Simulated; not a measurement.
Start from `[CH3][Ga]([Cl])[I]` and change one element to get `[CH3][Al]([Cl])[I]`.

PBE0-D4/def2-TZVP geometries, multiplicity 1.

Elements past krypton have def2 core potentials. Scalar relativity is left out up to krypton.

```json
{"property": "HOMO energy (ωB97M-V/def2-TZVPP) / eV", "`[CH3][Ga]([Cl])[I]`": "-9.85"}
{"property": "HOMO–LUMO gap (B3LYP/def2-TZVPP) / eV", "`[CH3][Ga]([Cl])[I]`": "5.82"}
{"property": "HOMO energy (B3LYP/def2-TZVPP) / eV", "`[CH3][Ga]([Cl])[I]`": "-7.47"}
{"property": "LUMO energy (PBE/def2-TZVPP) / eV", "`[CH3][Ga]([Cl])[I]`": "-2.17"}
{"property": "HOMO energy (PBE0/def2-TZVPP) / eV", "`[CH3][Ga]([Cl])[I]`": "-7.73"}
{"property": "HOMO–LUMO gap (PBE/def2-TZVPP) / eV", "`[CH3][Ga]([Cl])[I]`": "4.41"}
```

Give the same properties after the change, and the shifts. (Estimate.)

Computed: 
```csv
property,`[CH3][Al]([Cl])[I]`,shift
HOMO energy (ωB97M-V/def2-TZVPP) / eV,-9.94,-0.09
HOMO–LUMO gap (B3LYP/def2-TZVPP) / eV,6.18,0.36
HOMO energy (B3LYP/def2-TZVPP) / eV,-7.55,-0.08
LUMO energy (PBE/def2-TZVPP) / eV,-1.94,0.23
HOMO energy (PBE0/def2-TZVPP) / eV,-7.82,-0.09
HOMO–LUMO gap (PBE/def2-TZVPP) / eV,4.73,0.32
```

With PBE0 the HOMO falls by 0.09 eV and the LUMO rises by 0.22 eV, so the gap widens by about 0.31 eV. PBE moves the HOMO by -0.09 eV and ωB97M-V by -0.09 eV.

B3LYP here is the variant with VWN-RPA as its local correlation; programs differ in this.

Spin–orbit coupling is left out; it splits and shifts lone-pair levels of the heavy atoms by tenths of an eV.

Positive LUMOs are unbound, so they and the gaps depend on the basis.

Wall times of runs on species here (7 atoms): PBE0-D4/def2-TZVPP single point (2 runs), 3.7 to 11 s each; B97M-V/def2-TZVPP single point (2 runs), 8 to 23 s each; wB97M-V/def2-TZVPP single point (2 runs), 14 to 26 s each; PBE0-D4/def2-TZVP relaxation (2 runs), 23 to 43 s each; PBE0-D4/def2-TZVP vibrational analysis (2 runs), 2.1 to 4.1 min each. They ran on 2 threads (processor not recorded). The program was a development build.
